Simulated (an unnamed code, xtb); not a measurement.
One start relaxed at several levels (xtb for GFN2-xTB, else the unnamed code in def2-TZVP; the unnamed code runs restricted): Ge2H10Si2 (intended: SMILES [SiH3][GeH]([SiH3])[GeH3]), positions of Si1 and Ge2 exchanged.

```xyz
14

Si    -0.2536    -0.5633    -0.2753
Ge    -1.9288     0.4980     0.9124
Si     1.4476    -1.1507     1.1751
Ge     0.6061     0.9335    -1.9310
H     -2.4524    -0.4154     1.9386
H     -3.0094     0.8835    -0.0070
H     -1.3782     1.6993     1.5570
H     -0.8202    -1.8327    -0.9604
H      0.9203    -2.0625     2.2011
H      2.5211    -1.8171     0.4233
H      1.9755     0.0616     1.8179
H      1.1687     2.1971    -1.2318
H     -0.5348     1.3393    -2.8985
H      1.7381     0.2295    -2.7216
```
Charge 0, spin multiplicity 1.

Bonds are judged by distance (1.2 times the sum of covalent radii, 1.32 for bridging hydrogen, 1.5 where pieces are held stiffly; atoms across a flat four-ring of two O, N, S or halogen bridges, and doubly bridged s-block atoms, are not joined).

```
level         first stationary point  lowering from it (kcal/mol)            final structure  point group  Ge–Si bonds (Å)  Si–Si bonds (Å)  Ge–H bonds (Å)  lowest mode (cm⁻¹)  rough cost (core-s, shared machine)
------------  ----------------------  ---------------------------  -------------------------  -----------  ---------------  ---------------  --------------  ------------------  -----------------------------------
GFN2-xTB                     minimum                          0.0  [SiH3][SiH]([GeH3])[GeH3]           Cs            2.352            2.331  1.502 to 1.503                  21                                    -
PBE                          minimum                          0.0  [SiH3][SiH]([GeH3])[GeH3]           Cs            2.396            2.348  1.548 to 1.549                  63                                  500
B3LYP (VWN5)                 minimum                          0.0  [SiH3][SiH]([GeH3])[GeH3]           Cs            2.402            2.352           1.541                  66                                 1000
```

GFN2-xTB: Another start of this set ends 19.4 kcal/mol lower at this level (the intended structure, SMILES [SiH3][GeH]([SiH3])[GeH3]; Cs).
PBE: Another start of this set ends 5.32 kcal/mol lower at this level (the intended structure, SMILES [SiH3][GeH]([SiH3])[GeH3]; Cs).
B3LYP (VWN5): Another start of this set ends 7.41 kcal/mol lower at this level (the intended structure, SMILES [SiH3][GeH]([SiH3])[GeH3]; Cs).
